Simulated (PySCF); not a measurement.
Cartesian coordinates in Å; atom numbers follow the order of the lines, from 1:
```xyz
19

Mo   -0.136    0.068   -1.000
C     0.011    0.086    1.195
C     0.887   -0.847    1.968
N    -0.664    0.914    1.959
H     0.592   -1.885    1.752
H     1.925   -0.752    1.616
H     0.864   -0.690    3.062
H    -1.294    1.596    1.550
H    -0.585    0.913    2.976
C    -0.258    0.037   -3.022
O    -0.328    0.023   -4.168
C     1.902    0.062   -1.095
O     3.048    0.052   -1.128
C    -2.170    0.070   -0.849
O    -3.312    0.080   -0.750
C    -0.139    2.105   -1.027
O    -0.148    3.252   -1.040
C    -0.132   -1.973   -0.968
O    -0.126   -3.119   -0.946
```

Geometry: PBE0-D3(BJ)/def2-SVP; GIAO shifts from PySCF, gas phase, scalar relativity only through the core potential, averaged over equivalent atoms.

At PBE0/pcSseg-1 (def2-TZVP on Mo) (286 basis functions):
| atoms | δ (ppm) |
| --- | --- |
| C2 | 296.8 |
| C10 | 225.6 |
| C12/C14/C16/C18 | 219.8 |
| C3 | 45.3 |
| N4 | 200.1 |
| H8/H9 | 7.60 |
| H5/H6/H7 | 2.76 |
| O11 | 443.8 |
| O13/O15/O17/O19 | 419.2 |

Chemical shifts δ = σref − σ; $^{13}$C (σ = 184.41 ppm) and $^{1}$H (σ = 31.27 ppm) vs TMS; $^{15}$N (σ = 265.67 ppm) against NH3; $^{17}$O (σ = 334.56 ppm) against H2O, all at this level.

**Question.** Predict the values at wB97X-D/pcSseg-1 (def2-TZVP on Mo) on the same geometry.

**Answer.** 
```csv
atoms,δ at wB97X-D/pcSseg-1 (def2-TZVP on Mo),change
C2,304.5,+7.7
C10,228.1,+2.5
C12/C14/C16/C18,222.1,+2.3
C3,45.3,+0.0
N4,198.9,-1.2
H8/H9,7.60,+0.00
H5/H6/H7,2.74,-0.02
O11,444.2,+0.4
O13/O15/O17/O19,419.9,+0.7
```

Scale: $^{13}$C (σref 184.54), $^{1}$H (σref 31.38) vs TMS; NH3 for $^{15}$N (σref 263.98); H2O for $^{17}$O (σref 333.19) (reference shieldings calculated alike).

The largest change is at C2 (carbon bonded to C, Mo, N). Cost: 286 basis functions. The order of the carbon signals is the same at both levels.

Mo is described by an effective core potential, so it has no shielding of its own here; spin–orbit effects on the atoms bonded to it, which can be large, are absent, and the values of these neighbours are rough. The averaged H atoms aren't alike in the static structure (σ from 28 to 30 ppm); the average presumes fast exchange among these sites. Unscaled 17O shifts of doubly bonded oxygen tend to come out too high, by tens of ppm or more. Experimental scales use liquid or dissolved standards, which lie at an offset from isolated NH3 (liquid NH3: subtract about 20 ppm) and H2O (liquid H2O: subtract about 36 ppm). Unscaled 15N shifts of sp2 nitrogen often come out too high even then, by a few to some tens of ppm.

Wall times with 19 atoms in the input: wB97X-D/pcSseg-1 Mo:def2-TZVP NMR shielding, 76 s; PBE0/pcSseg-1 Mo:def2-TZVP NMR shielding, 87 s. They ran on 2 threads of Intel Xeon Platinum 8375C. This isn't a like-for-like benchmark. The hosts were shared with other jobs, which can slow a run.
